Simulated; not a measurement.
Exchange energies: the exact (Fock) value of the Kohn-Sham orbitals and density-functional approximations, in hartree. Species: O4+ [He] 2s2; Te4+ [Kr] 4d10 5s2; I2+ [Kr] 4d10 5s2 5p3; Bi [Hg] 6p3; Bk4+ [Rn] 5f7. Calculated with a radial shooting solver on a logarithmic mesh with Libxc functionals: non-relativistic Kohn-Sham, exchange-only B88, spin-polarised, spherical densities, point nucleus. Every spin shell is full or empty, so the densities are truly spherical. Functionals are evaluated on that one density, not self-consistently.

| functional | O4+ | Te4+ | I2+ | Bi | Bk4+ |
|---|---|---|---|---|---|
| exact | -5.94637 | -167.576 | -173.355 | -366.084 | -469.217 |
| LDA | -5.1917 | -159.53 | -165.10 | -352.34 | -452.77 |
| B88 | -5.9385 | -167.62 | -173.38 | -366.25 | -469.42 |
| revPBE | -5.9623 | -167.10 | -172.83 | -365.07 | -467.94 |
| PW86 | -5.9910 | -167.24 | -172.96 | -364.55 | -467.03 |
| EV93 | -6.2162 | -167.09 | -172.77 | -364.10 | -466.55 |
| APBE | -5.9839 | -168.09 | -173.85 | -366.89 | -470.12 |
| r2SCAN | -5.9200 | -167.39 | -173.14 | -365.37 | -468.11 |
| MS2 | -5.9799 | -166.58 | -172.30 | -363.59 | -465.99 |
| Tao-Mo | -5.9871 | -166.22 | -171.92 | -362.98 | -465.28 |
| MVS | -5.9091 | -167.69 | -173.46 | -366.31 | -469.35 |

Timing: 5 timed runs behind this took 0.12 to 0.45 s of wall time each (median 0.32 s), on one thread (processor not recorded).
